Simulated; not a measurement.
All-electron atom: Pb3+ in [Kr] 4d10 4f14 5s2 5p5 5d10 6s2 (not the ground configuration). All-electron calculation, Dirac Kohn-Sham, HCTH/407, spin-unpolarised, spherical densities, point nucleus; open shells fill j = l - 1/2 first. Program: a radial shooting solver on a logarithmic mesh with Libxc functionals.

Spin-orbit splittings of the eigenvalues, e(l+1/2) - e(l-1/2), with zeta = 2 splitting/(2l+1) and mean radii in bohr:

| shell | occ. | splitting (eV) | zeta (eV) | <r> j=l-1/2 | <r> j=l+1/2 |
|---|---|---|---|---|---|
| 2p | 6 | 2190 | 1460 | 0.05487 | 0.06379 |
| 3p | 6 | 488.9 | 325.9 | 0.1644 | 0.1806 |
| 3d | 10 | 104.2 | 41.69 | 0.1568 | 0.1618 |
| 4p | 6 | 120.0 | 79.97 | 0.3849 | 0.4194 |
| 4d | 10 | 22.44 | 8.978 | 0.4238 | 0.4348 |
| 4f | 14 | 5.086 | 1.453 | 0.4486 | 0.4548 |
| 5p | 5 | 22.97 | 15.32 | 0.9043 | 0.9921 |
| 5d | 10 | 2.876 | 1.150 | 1.216 | 1.254 |

Cost: the calculation behind this took 0.25 s (wall time) on one thread (processor not recorded).
